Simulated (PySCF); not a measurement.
C5H7Se (charge -1).
Bonds: C1–C2 (double), C2–C3, C3–Se4, C3–C5, C5–C6, C3–C6. Hydrogens: H7, H8 on C1; H9 on C2; H10, H11 on C5; H12, H13 on C6.

Torsions of this conformer, `[CH2:1]=[CH:2][C:3]1([Se-:4])[CH2:5][CH2:6]1`: C1–C2–C3–Se4 122°.

The closed-shell ground state was solved at several levels (PySCF, density fitting, gas phase). Geometry: GFN2-xTB, one conformer, isolated ion. The calculation is non-relativistic and has no spin–orbit coupling, an omission that weighs most on selenium. Where the HOMO energy is positive, the finite basis confines the outermost electrons. No diffuse functions stand in pcJ-1 (pcSseg-1 on Se) and pcSseg-1, which bears on an anion's orbital energies.

```
              level  basis functions  HOMO (eV)  LUMO (eV)  gap (eV)
      PBE0/pcSseg-1              161       0.34       4.58      4.24
CAM-B3LYP/def2-SVPD              197      -1.44       4.68      6.12
```

Problem. What might B3LYP/pcJ-1 (pcSseg-1 on Se) (246 basis functions) give for the same quantities?

Solution. HOMO 0.62 eV, LUMO 4.42 eV, gap 3.80 eV.

Problem. Over all these levels, which gives the widest orbital gap and which the narrowest?

Solution. CAM-B3LYP/def2-SVPD (range-separated hybrid) has the widest, 6.12 eV, and B3LYP/pcJ-1 (pcSseg-1 on Se) (global hybrid, 20 % exact exchange) the narrowest, 3.80 eV. Functional and basis both differ between the two, so the spread mixes both effects.

Timing: 3 timed runs behind this (inputs of 13 atoms) needed 20 to 47 s of wall time each, on one thread of Arm Neoverse V1. For example: PBE0/pcSseg-1 NMR shielding, 20 s; TDDFT CAM-B3LYP/def2-SVPD, 40 s. This isn't a like-for-like benchmark. The hosts were shared with other jobs.
